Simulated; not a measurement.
Two structures of CH8AlAsO, closed shell, reached by relaxing down either side of one saddle point (PBE0-D4/def2-TZVP). Energies are electronic, without zero-point energy. Basis: def2-TZVPP and def2-QZVPP; cores frozen in the correlated methods. Filled d shells of the heavier atoms are correlated. The def2 sets are not built for correlating such inner shells, so the correlated values are less sure here. Extrapolation: Hartree–Fock as exp(−7.88 √X), correlation as X^−2.97. First:

| atom | x (Å) | y (Å) | z (Å) |
| --- | --- | --- | --- |
| Al1 | -0.8384 | 0.6557 | 0.1589 |
| H2 | -2.2089 | 0.3931 | -0.6081 |
| C3 | 0.7717 | 1.3358 | -0.6921 |
| O4 | -0.8488 | 0.5785 | 1.8642 |
| H5 | -0.8586 | -1.7081 | -0.4515 |
| As6 | 0.3494 | -2.5770 | -0.0829 |
| H7 | 0.7213 | 2.4265 | -0.7826 |
| H8 | 0.9022 | 0.9366 | -1.7016 |
| H9 | 1.6670 | 1.1010 | -0.1108 |
| H10 | -1.6370 | 0.3561 | 2.3566 |
| H11 | 0.7202 | -1.6778 | 1.0866 |
| H12 | 1.2599 | -1.8204 | -1.0369 |

Second:

Al1  (0.025, -0.110, 0.425)
H2  (-2.058, -0.034, -1.295)
C3  (0.661, 1.373, -0.670)
O4  (-0.914, 0.129, 1.826)
H5  (-2.381, -0.223, -0.646)
As6  (0.531, -2.444, -0.023)
H7  (0.006, 2.247, -0.612)
H8  (0.751, 1.084, -1.721)
H9  (1.658, 1.689, -0.342)
H10  (-1.198, 0.990, 2.130)
H11  (0.985, -2.630, 1.418)
H12  (1.933, -2.070, -0.490)
(Å)

**Question.** Which bonds change from the first to the second?

**Answer.** CH₅AlO ([CH3][AlH][OH]) + AsH₃ → CH₆AlAsO ([CH3][Al]([OH])[AsH2]) + H₂; bonds formed: Al1–As6, H2–H5; bonds broken: Al1–H2, H5–As6.

**Question.** Give the saddle point's structure and its height above each. (An estimate is asked for; the value comes from the calculation.)

**Answer.** The calculation gives: 98.5 kJ/mol above the first and 135.1 kJ/mol above the second (CCSD(T) at an estimated basis limit (MP2 extrapolated from triple and quadruple zeta, plus CCSD(T) − MP2 in triple zeta)).
Al1  (-0.464, 0.205, 0.283)
H2  (-1.815, -0.218, -0.689)
C3  (0.788, 1.339, -0.668)
O4  (-0.920, 0.270, 1.921)
H5  (-1.202, -1.129, -0.554)
As6  (0.128, -2.395, -0.094)
H7  (0.473, 2.386, -0.651)
H8  (0.879, 1.031, -1.713)
H9  (1.781, 1.285, -0.214)
H10  (-1.624, 0.808, 2.276)
H11  (0.773, -1.733, 1.128)
H12  (1.203, -1.849, -1.024)
(Å)

The T1 diagnostic stays at or below 0.012.

Labels in which every atom is bracketed show which atoms are joined, not bond orders.

For scale, one of the runs: CCSD(T)/def2-TZVPP, 264 basis functions, launched by `dft run in.yaml --threads 8 --pin off --events-out ev --progress --plain --max-ram 19148MiB`. Time: 2.4 min of wall clock on 8 CPU threads of an Arm Neoverse V1; the host was shared. Peak host memory: 6.4 GiB.
